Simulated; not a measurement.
def2 core potentials replace the inner electrons of Sn.

Cartesian coordinates (Å):
```xyz
26

Sn     0.1066    -0.5961    -0.6039
Sn     0.0117    -3.0061    -3.0498
Sn    -2.3778    -0.5559    -2.9823
Sn    -2.3599    -2.9943    -0.5809
O      1.0761    -1.8194    -1.8552
O     -1.1298     0.4380    -1.7930
O     -1.1143    -1.8110     0.4211
O     -3.3941    -1.7656    -1.7646
O     -1.1886    -4.0244    -1.8253
O     -1.2057    -1.7756    -4.0405
H      0.9539    -3.9957    -4.0621
H     -3.3692     0.4367    -3.9437
H     -3.3389    -3.9786     0.4016
C      1.3004     0.6296     0.6920
C      0.4595     1.2132     1.8319
C      1.2810     2.0414     2.8308
C      1.9093     3.3027     2.2379
H      2.1124    -0.0149     1.0637
H      1.7471     1.4036     0.0511
H     -0.3443     1.8442     1.4129
H     -0.0455     0.3945     2.3703
H      0.6203     2.3226     3.6689
H      2.0691     1.4015     3.2672
H      2.4391     3.8836     3.0089
H      2.6404     3.0674     1.4479
H      1.1411     3.9583     1.7946
```
Charge 0, spin multiplicity 1.

Task: What HOMO, total energy and HOMO–LUMO gap does the program with CAM-B3LYP-D3(BJ)/def2-SVP // B3LYP-D3(BJ)/def2-SVP give?

Result: 
```
Quantity              Value
-------------  ------------
HOMO               -9.26 eV
total energy   -39935.49 eV
HOMO–LUMO gap       8.59 eV
```
